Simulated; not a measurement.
Computed with an electronic-structure code on PBE0-D4/def2-TZVP structures; ΔE is electronic, products minus reactants. CCSD(T)/CBS is the MP2 limit (def2-TZVPP, def2-QZVPP) plus CCSD(T) − MP2 in def2-TZVPP, frozen cores. This one scheme is used for every species. Functionals use def2-TZVPP. B3LYP here is the variant with VWN-RPA as its local correlation; programs differ in this. Elements past krypton have def2 core potentials. For Sb outer-core shells are correlated without core-valence functions, which leaves a few kJ/mol of doubt a bond. One conformer a species, not always the lowest.

Consider the formal hydrolysis of the Sb–C bond: `C[CH](S)[SbH2]` + H₂O → `[OH][SbH2]` + `CCS`.

```json
{"level": "PBE-D4", "ΔE (kcal/mol)": "-5.2", "difference from CCSD(T)/CBS": "-1.7"}
{"level": "r2SCAN-D4", "ΔE (kcal/mol)": "-6.7", "difference from CCSD(T)/CBS": "-3.2"}
{"level": "PBE0-D4", "ΔE (kcal/mol)": "-4.5", "difference from CCSD(T)/CBS": "-1.0"}
{"level": "B3LYP-D4", "ΔE (kcal/mol)": "-6.4", "difference from CCSD(T)/CBS": "-2.9"}
{"level": "ωB97X-V", "ΔE (kcal/mol)": "-7.1", "difference from CCSD(T)/CBS": "-3.6"}
{"level": "ωB97M-V", "ΔE (kcal/mol)": "-5.9", "difference from CCSD(T)/CBS": "-2.4"}
{"level": "B2PLYP", "ΔE (kcal/mol)": "-7.4", "difference from CCSD(T)/CBS": "-3.9"}
{"level": "PBE", "ΔE (kcal/mol)": "-7.3", "difference from CCSD(T)/CBS": "-3.8"}
{"level": "r2SCAN", "ΔE (kcal/mol)": "-7.2", "difference from CCSD(T)/CBS": "-3.7"}
{"level": "PBE0", "ΔE (kcal/mol)": "-6.4", "difference from CCSD(T)/CBS": "-2.9"}
{"level": "B3LYP", "ΔE (kcal/mol)": "-9.9", "difference from CCSD(T)/CBS": "-6.4"}
{"level": "HF/def2-TZVPP", "ΔE (kcal/mol)": "-11.0", "difference from CCSD(T)/CBS": "-7.5"}
{"level": "MP2/def2-TZVPP", "ΔE (kcal/mol)": "-1.5", "difference from CCSD(T)/CBS": "2.0"}
{"level": "SCS-MP2/def2-TZVPP", "ΔE (kcal/mol)": "-4.2", "difference from CCSD(T)/CBS": "-0.7"}
{"level": "CCSD/def2-TZVPP", "ΔE (kcal/mol)": "-4.6", "difference from CCSD(T)/CBS": "-1.1"}
{"level": "CCSD(T)/def2-TZVPP", "ΔE (kcal/mol)": "-3.6", "difference from CCSD(T)/CBS": "-0.1"}
{"level": "HF/def2-QZVPP", "ΔE (kcal/mol)": "-11.7", "difference from CCSD(T)/CBS": "-8.2"}
{"level": "MP2/def2-QZVPP", "ΔE (kcal/mol)": "-1.6", "difference from CCSD(T)/CBS": "1.9"}
{"level": "SCS-MP2/def2-QZVPP", "ΔE (kcal/mol)": "-4.4", "difference from CCSD(T)/CBS": "-0.9"}
{"level": "HF/CBS(def2)", "ΔE (kcal/mol)": "-11.7", "difference from CCSD(T)/CBS": "-8.2"}
{"level": "MP2/CBS(def2)", "ΔE (kcal/mol)": "-1.3", "difference from CCSD(T)/CBS": "2.2"}
{"level": "CCSD/CBS(def2)", "ΔE (kcal/mol)": "-4.4", "difference from CCSD(T)/CBS": "-0.9"}
{"level": "CCSD(T)/CBS", "ΔE (kcal/mol)": "-3.5", "difference from CCSD(T)/CBS": "0"}
```

Largest T1 diagnostic among the species: 0.014.

From PBE to PBE0 (25 % exact exchange), in def2-TZVPP and without D4, ΔE moves by +0.9 kcal/mol. In def2-TZVPP, CCSD(T) changes the Hartree–Fock value by +7.4 kcal/mol (the triples alone add +0.9 kcal/mol) and MP2 changes it by +9.5 kcal/mol. The D4 term adds +3.5 kcal/mol with B3LYP and +1.9 kcal/mol with PBE0; it sums over pairs of atoms, weighted by their polarisabilities, and B3LYP, whose exchange is more repulsive, gets the larger term.

CCSD(T)/CBS has its own doubt, a few kJ/mol and more with outer-core shells, so smaller differences from it don't rank the levels.

Wall-clock times of runs on species here (3 to 11 atoms): PBE0-D4/def2-TZVPP single point (4 runs), 0.2 to 2.9 s each; PBE-D4/def2-TZVPP single point (4 runs), 0.25 to 2.4 s each; r2SCAN-D4/def2-TZVPP single point (4 runs), 0.45 to 4.6 s each; wB97M-V/def2-TZVPP single point (4 runs), 0.55 to 11 s each; PBE0-D4/def2-TZVP relaxation (4 runs), 0.8 to 31 s each; PBE0-D4/def2-TZVP vibrational analysis (3 runs), 0.8 to 50 s each. They ran on 2 to 4 threads of various Arm Neoverse and Intel Xeon processors (where recorded). Some hosts were shared with other jobs. The program was a development build.
